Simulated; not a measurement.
Values are calculated unless marked as measured or tabulated.
All-electron atom: Tc V in [Ar] 3d10 4s2 4p5.75 4d3 5s0.25 (fractional occupations, a model configuration).

Level of theory: Dirac Kohn-Sham, PBE, spin-unpolarised, spherical densities, finite nucleus; open shells fill j = l - 1/2 first; Fermi nuclear charge, rms radius 4.4112 fm (a radial shooting solver on a logarithmic mesh with Libxc functionals).

Energy parts (hartree):
part                        energy
total                  -4282.31022
kinetic                 4448.47581
electron-nucleus      -10278.56848
Hartree                 1674.73766
exchange-correlation    -126.95521

Orbitals (lengths in bohr, moments of r in powers of bohr; r(90%) holds 90 % of the orbital's charge):
orbital,occ.,eigenvalue (hartree),<r>,<1/r>,<r^4>,r(90%)
1s1/2,2,-768.3314,0.03428,44.71,6.520e-06,0.0614
2s1/2,2,-111.1699,0.1492,10.20,0.001195,0.231
2p1/2,2,-102.6554,0.1271,10.18,0.0007909,0.208
2p3/2,4,-98.30963,0.1318,9.668,0.0008904,0.214
3s1/2,2,-20.86254,0.4150,3.509,0.06023,0.613
3p1/2,2,-17.59058,0.4088,3.409,0.06173,0.618
3p3/2,4,-16.86316,0.4194,3.286,0.06806,0.633
3d3/2,4,-11.07747,0.3966,3.104,0.06851,0.633
3d5/2,6,-10.93753,0.4001,3.072,0.07070,0.638
4s1/2,2,-4.43467,1.041,1.317,2.224,1.51
4p1/2,2,-3.45822,1.120,1.208,3.124,1.64
4p3/2,3.75,-3.34315,1.146,1.174,3.420,1.68
4d3/2,3,-1.85711,1.421,0.9242,9.253,2.16
4d5/2,0,-1.84254,1.431,0.9168,9.504,2.18
5s1/2,0.25,-1.41886,2.430,0.5414,61.29,3.45
5p1/2,0,-1.16096,2.722,0.4814,97.07,3.87
5p3/2,0,-1.13973,2.769,0.4721,103.6,3.94

The highest occupied level is 5s1/2 at -38.609 eV. The configuration is held as typed, so some empty levels lie below it. The electron density at the nucleus is 1.002e+05 e/bohr^3.

Run on one thread of a shared host, so times are rough (Intel(R) Xeon(R) Platinum 8259CL CPU @ 2.50GHz): 0.17 s of CPU time, 0.17 s wall, 14 iterations on 2228 mesh points.
